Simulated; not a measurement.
Po56+, configuration [Ar] 3d10. All-electron calculation, non-relativistic Kohn-Sham, LB94 model potential, spin-polarised, spherical densities, point nucleus; relativity is left out, which matters for an element this heavy. Program: a radial shooting solver on a logarithmic mesh with Libxc functionals.

Radial electron density D(r) = 4 pi r^2 rho(r):

```
   r/bohr * D(r) (the largest magnitude, 147, reaches the edge; | marks zero)
0.0007413 |*
0.0009274 |*
 0.001151 | *
  0.00144 |  *
 0.001787 |    *
 0.002218 |      *
 0.002775 |         *
 0.003444 |            *
 0.004309 |                 *
 0.005348 |                      *
 0.006637 |                            *
 0.008303 |                                  *
  0.01031 |                                      *
  0.01289 |                                       *
    0.016 |                                       *
  0.01986 |                                     *
  0.02484 |                                    *
  0.03083 |                                       *
  0.03858 |                                              *
  0.04788 |                                                     *
  0.05942 |                                                      *
  0.07434 |                                                *
  0.09226 |                                           *
   0.1154 |                                            *
   0.1433 |                                              *
   0.1778 |                                       *
   0.2224 |                      *
   0.2761 |        *
   0.3454 | *
   0.4286 *
    0.532 *
```

D(r) has 3 maxima, at r = 0.0134, 0.0553, 0.141 bohr, and minima at 0.0237, 0.0999 bohr, inside which lie 1.95, 11.71 electrons.

Cost: the calculation behind this took 0.07 s (wall time) on one thread (processor not recorded).
